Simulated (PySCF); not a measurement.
Indirect couplings

Bonds (- single, = double, # triple, : aromatic): F1-C2 1.319 Å, C2:C3 1.394 Å, C3-F4 1.319 Å, C3:C5 1.394 Å, C5-F6 1.319 Å, C5:C7 1.394 Å, C7-F8 1.319 Å, C7:C9 1.394 Å, C9-F10 1.319 Å, C9:C11 1.394 Å, C11-F12 1.319 Å, C11:C2 1.394 Å.

Couplings: B3LYP/pcJ-1 in PySCF, geometry PBE0-D3(BJ)/def2-SVP; gas phase, one conformer, non-relativistic. Couplings are averaged over pairs made equivalent by symmetry, fast rotation or ring inversion, so a value needn't be that of the named pair in this geometry, while other rotamers aren't included; one pair stands for each set, and the list holds those of at least 1.5 Hz over up to four bonds, among pairs with at least one F atom (others weren't computed). One-bond C–F couplings come out tens of Hz too large with common functionals.

Isotopes: ¹⁹F, ¹³C.

```
  pair  bonds  J (Hz)
F1, C2      1  -319.0
F1, C3      2       ?
F1, F4      3   -13.9
F1, F6      4       ?
F1, C7      4     7.0
```

Estimate the withheld couplings, with signs.

## Answers


- ²J(F1,C3) = 10.7 Hz
- ⁴J(F1,F6) = -6.5 Hz

Time and hardware: the B3LYP/pcJ-1 indirect spin-spin coupling run behind this (12 atoms in its input) took 55 s of wall time on 2 threads of Intel Xeon Platinum 8581C, with a peak memory of 1.4 GiB. The host was shared with other jobs, which can slow a run.
